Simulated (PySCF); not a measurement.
B(Cl)(OH)2(NH3) (BClH5NO2), SMILES N.OB(O)Cl (of its parts, which are bonded in the computed structure), neutral, multiplicity 1. Atoms are numbered in the order given.

```xyz
10

B     -0.1389    -0.3972     0.0393
Cl    -0.0587     1.5030     0.2416
O      0.1117    -1.0432     1.2650
H      0.3079    -0.3985     1.9492
O     -1.2117    -0.8757    -0.7276
H     -1.9704    -1.0311    -0.1588
N      1.1376    -0.6611    -0.9741
H      1.3008    -1.6669    -1.0475
H      1.9786    -0.1990    -0.6294
H      0.9128    -0.2912    -1.8985
```

Geometry optimised at PBE0-D3(BJ)/def2-SVP. The values are those of a single conformer.

All values below come from B3LYP/def2-TZVP (PySCF).

Atomic charges (e):

| atom | Löwdin | meta-Löwdin | Mulliken |
|---|---|---|---|
| B1 | -1.57 | 0.40 | 0.27 |
| Cl2 | 0.26 | -0.34 | -0.36 |
| O3 | 0.09 | -0.61 | -0.49 |
| H4 | 0.19 | 0.35 | 0.32 |
| O5 | 0.10 | -0.61 | -0.49 |
| H6 | 0.20 | 0.35 | 0.32 |
| N7 | 0.12 | -0.34 | -0.41 |
| H8 | 0.20 | 0.27 | 0.28 |
| H9 | 0.19 | 0.27 | 0.28 |
| H10 | 0.20 | 0.27 | 0.29 |

Computed Mayer and Wiberg (Löwdin basis) orders of the bonds:
| bond | Mayer | Wiberg |
|---|---|---|
| B1–Cl2 | 1.01 | 1.70 |
| B1–O3 | 1.25 | 1.85 |
| O3–H4 | 0.88 | 0.97 |
| B1–O5 | 1.22 | 1.87 |
| O5–H6 | 0.89 | 0.96 |
| B1–N7 | 0.62 | 1.03 |
| N7–H8 | 0.91 | 0.90 |
| N7–H9 | 0.91 | 0.91 |
| N7–H10 | 0.91 | 0.90 |
